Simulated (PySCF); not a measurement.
C$_{2}$H$_{10}$Al$_{2}$, singlet, at a GFN2-xTB geometry (such geometries of metal compounds can be far from the true shape). Base run: MP2/6-31G* run with PySCF.

PySCF was given this input:
```python
from pyscf import gto, scf, mp

mol = gto.Mole()
mol.atom = '''
    Al    1.287365   -0.016426    0.228255
    Al   -1.290837    0.015254    0.207815
    C     0.022968    1.656875   -0.329130
    H     0.895398    2.297034   -0.105114
    H    -0.836912    2.318320   -0.118848
    H     0.030359    1.546257   -1.432818
    H     1.697506   -0.025620    1.723132
    H     2.408771   -0.027181   -0.848588
    C    -0.017654   -1.655080   -0.338355
    H    -0.893513   -2.296398   -0.131703
    H     0.838797   -2.317684   -0.117969
    H    -0.007477   -1.538532   -1.441411
    H    -1.724726    0.016430    1.696000
    H    -2.394957    0.031845   -0.886672
'''
mol.basis = '6-31g*'
mol.charge = 0
mol.spin = 0
mol.verbose = 4
mol.build()

mf = scf.RHF(mol)
mf.kernel()

pt = mp.MP2(mf)
pt.kernel()
print('E(MP2) = %.10f' % pt.e_tot)
mf.analyze()
```

Problem. The base was run again with changes. Order these runs by total energy, lowest first: frozen = 13 | cart = on | method = cisd | method = ccsd | method = ccsd(t).

Solution. method = ccsd(t) (ΔE vs base (mEh) -70.940), method = ccsd (ΔE vs base (mEh) -58.652), cart = on (ΔE vs base (mEh) -16.861), method = cisd (ΔE vs base (mEh) 5.179), frozen = 13 (ΔE vs base (mEh) 66.636)
